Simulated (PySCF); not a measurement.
Ranking problems on computed properties.

Each SMILES stands for a single optimised conformer of the isolated species, non-relativistic unless stated; the electronic structure was computed with PySCF and density fitting.

The conformers computed, where there is a choice (atom-mapped SMILES and torsion angles):
- `[CH2:1]=[CH:2][c:3]1[cH:4][cH:5][p:6][cH:7][c:8]1[CH3:9]`: C1–C2–C3–C4 -37°
- `[NH2:1][CH2:2][c:3]1[cH:4][cH:5][c:6]([F:7])[n:8][cH:9]1`: N1–C2–C3–C4 82°, H–N1–C2–C3 -59°, H–N1–C2–C3 60°
- `[Cl:1][SiH2:2][O:3][CH:4]1[CH2:5][CH2:6]1`: Cl1–Si2–O3–C4 -58°, Si2–O3–C4–C5 -16°
- `[CH2:1]=[P:2][c:3]1[cH:4][cH:5][cH:6][cH:7][c:8]1[CH3:9]`: C1–P2–C3–C4 -49°
- `[CH3:1][N:2]([CH3:3])[CH2:4][P@@H:5](=[S:6])[C:7]([F:8])=[C:9]([F:10])[F:11]`: C1–N2–C4–P5 135°, N2–C4–P5–S6 173°, C4–P5–C7–F8 -44°
- `[CH3:1][S:2](=[O:3])(=[O:4])[c:5]1[cH:6][cH:7][c:8]([NH2:9])[s:10]1`: C1–S2–C5–C6 -107°, H–N9–C8–C7 -24°, H–N9–C8–C7 -164°
- `[CH3:1][c:2]1[cH:3][c:4]([Cl:5])[p:6][c:7]([CH:8]=[O:9])[cH:10]1`: P6–C7–C8–O9 -179°
- `[CH3:1]/[CH:2]=[CH:3]/[CH2:4][SiH2:5][S:6][CH2:7][CH3:8]`: C2–C3–C4–Si5 -108°, C3–C4–Si5–S6 173°, C4–Si5–S6–C7 -169°, Si5–S6–C7–C8 -76°

The conformers of `C=C1CC[C@@H](Cl)C1`, `CC(C)C1CCCCC1`, `c1ccc2c(c1)CPC2` and `c1ccc2c(c1)CCP2` aren't listed.

(1) Rank by smallest rotational constant, lowest first (GFN2-xTB).
A. `C[C@]12C[C@](Cl)(C1)C2`
B. `C=CC1=C(C)C=PC=C1`
C. `Cl[SiH2]OC1CC1`
D. `NCc1ccc(F)nc1`

(2) Rank by dipole moment, highest first (PBE0/pcSseg-1 at GFN2-xTB geometries).
A. `Clc1cc(cc(C=O)p1)C`
B. `Cc1ccccc1P=C`
C. `c1pcc(C)c(C=C)c1`
D. `CS(=O)(=O)c1ccc(N)s1`
E. `CN(C)C[P@@H](=S)C(F)=C(F)F`

(3) Give the two extremes of that set in atomic units.

(4) Rank by HOMO energy, lowest first (PBE0/pcSseg-1 at GFN2-xTB geometries).
A. `C=Cc1ccpcc1C`
B. `Cl[SiH2]OC1CC1`
C. `NCc1ccc(F)nc1`
D. `CS(=O)(=O)c1ccc(N)s1`
E. `C=C1CC[C@@H](Cl)C1`
F. `Cc1cc(Cl)pc(C=O)c1`
G. `CC(C)C1CCCCC1`
H. `c1ccc2c(c1)CPC2`

(5) Rank by HOMO–LUMO gap, highest first (PBE0/pcSseg-1 at GFN2-xTB geometries).
A. `C/C=C/C[SiH2]SCC`
B. `C=C1CC[C@@H](Cl)C1`
C. `c12c(cccc2)PCC1`
D. `c1pccc(C=C)c1C`

(6) By how much do the two ends of that ranking differ?

Results:

(1) B (0.778 GHz), D (0.855 GHz), C (1.284 GHz), A (1.337 GHz).

(2) D (6.43 D), E (5.10 D), A (2.94 D), C (2.14 D), B (1.14 D).

(3) `C=Pc1ccccc1C`: 0.45 au; `CS(=O)(=O)c1ccc(N)s1`: 2.53 au.

(4) G (-8.08 eV), B (-7.64 eV), F (-7.42 eV), E (-7.15 eV), C (-6.98 eV), H (-6.81 eV), A (-6.64 eV), D (-6.39 eV).

(5) B (7.23 eV), A (6.85 eV), C (6.35 eV), D (4.93 eV).

(6) By 2.30 eV, between `C=C1CC[C@@H](Cl)C1` and `C=Cc1ccpcc1C`.

Timing: 13 timed runs behind this (PBE0/pcSseg-1 NMR shielding; inputs of 13 to 27 atoms) took 15 s to 1.9 min of wall time each (median 55 s), on one thread of various Arm Neoverse and Intel Xeon processors (where recorded). Some hosts were shared with other jobs, which can slow a run.
